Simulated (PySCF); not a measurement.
**Correlation energy of At²⁺ (astatine, charge +2)**

[Xe] 4f14 5d10 6s1 6p4, high-spin 4P determinant (an excited configuration). Computed with PySCF 2.14 in x2c-TZVPPall with one added diffuse shell each of s, p, d, f type (12s8p7d4f, 99 functions), with scalar relativity by spin-free X2C-1e. Frozen: [Xe] 4f14 5d10; 5 electrons correlated.

```json
{"level": "CCSD", "correlation energy (mhartree)": "-95.27"}
{"level": "(T)", "correlation energy (mhartree)": "-8.98"}
{"level": "CCSD(T)", "correlation energy (mhartree)": "-104.25"}
```

Diagnostics: T1 = 0.017, D1 = 0.0317, largest double amplitude 0.330.

Spin-orbit coupling is strong in this species (close to jj coupling), so the high-spin LS determinant is a model state, not a physical level. A double-excitation amplitude exceeds 0.15, a sign of near-degeneracy.

Cost of the coupled-cluster step: about 11 core-seconds, for 5 correlated electrons.

Iterations:

```
CC2 = 0
CCSD nocc = (np.int64(4), np.int64(1)), nmo = (60, 60)
frozen orbitals [[0, 1, 2, 3, 4, 5, 6, 7, 8, 9, 10, 11, 12, 13, 14, 15, 16, 17, 18, 19, 20, 21, 22, 23, 24, 25, 26, 27, 28, 29, 30, 31, 32, 33, 34, 35, 36, 37, 38], [0, 1, 2, 3, 4, 5, 6, 7, 8, 9, 10, 11, 12, 13, 14, 15, 16, 17, 18, 19, 20, 21, 22, 23, 24, 25, 26, 27, 28, 29, 30, 31, 32, 33, 34, 35, 36, 37, 38]]
max_cycle = 100
direct = 0
conv_tol = 1e-08
conv_tol_normt = 1e-06
diis_space = 8
diis_start_cycle = 0
Init t2, MP2 energy = -0.0588292585850745
Init E_corr(UCCSD) = -0.0588292585861623
cycle = 1  E_corr(UCCSD) = -0.0725038279459564  dE = -0.0136745694  norm(t1,t2) = 0.0898174
cycle = 2  E_corr(UCCSD) = -0.0785321765774773  dE = -0.00602834863  norm(t1,t2) = 0.0673357
cycle = 3  E_corr(UCCSD) = -0.0947304323164792  dE = -0.0161982557  norm(t1,t2) = 0.0542152
cycle = 4  E_corr(UCCSD) = -0.0931001970422401  dE = 0.00163023527  norm(t1,t2) = 0.0135066
cycle = 5  E_corr(UCCSD) = -0.0960024748263126  dE = -0.00290227778  norm(t1,t2) = 0.00861378
cycle = 6  E_corr(UCCSD) = -0.095049970607319  dE = 0.000952504219  norm(t1,t2) = 0.00451715
cycle = 7  E_corr(UCCSD) = -0.0949134053694004  dE = 0.000136565238  norm(t1,t2) = 0.00265557
cycle = 8  E_corr(UCCSD) = -0.0954526887059345  dE = -0.000539283337  norm(t1,t2) = 0.00172754
cycle = 9  E_corr(UCCSD) = -0.0952633910336882  dE = 0.000189297672  norm(t1,t2) = 0.000704908
cycle = 10  E_corr(UCCSD) = -0.0952758655935503  dE = -1.24745599e-05  norm(t1,t2) = 6.97858e-05
cycle = 11  E_corr(UCCSD) = -0.0952699497833248  dE = 5.91581023e-06  norm(t1,t2) = 3.22402e-05
cycle = 12  E_corr(UCCSD) = -0.0952700013210925  dE = -5.15377677e-08  norm(t1,t2) = 1.38945e-05
cycle = 13  E_corr(UCCSD) = -0.0952701010207276  dE = -9.96996351e-08  norm(t1,t2) = 1.03695e-05
cycle = 14  E_corr(UCCSD) = -0.095270105726741  dE = -4.70601338e-09  norm(t1,t2) = 7.83069e-06
cycle = 15  E_corr(UCCSD) = -0.095270154730317  dE = -4.9003576e-08  norm(t1,t2) = 6.00942e-06
cycle = 16  E_corr(UCCSD) = -0.0952701085520847  dE = 4.61782322e-08  norm(t1,t2) = 1.62917e-06
cycle = 17  E_corr(UCCSD) = -0.0952701121791659  dE = -3.62708122e-09  norm(t1,t2) = 3.75949e-07
UCCSD converged
E(UCCSD) = -22865.80447036444  E_corr = -0.09527011217916595
UCCSD(T) correction = -0.00898426874140317
```

Spin-orbit coupling is strong in this species, so the high-spin LS determinant is a model state.
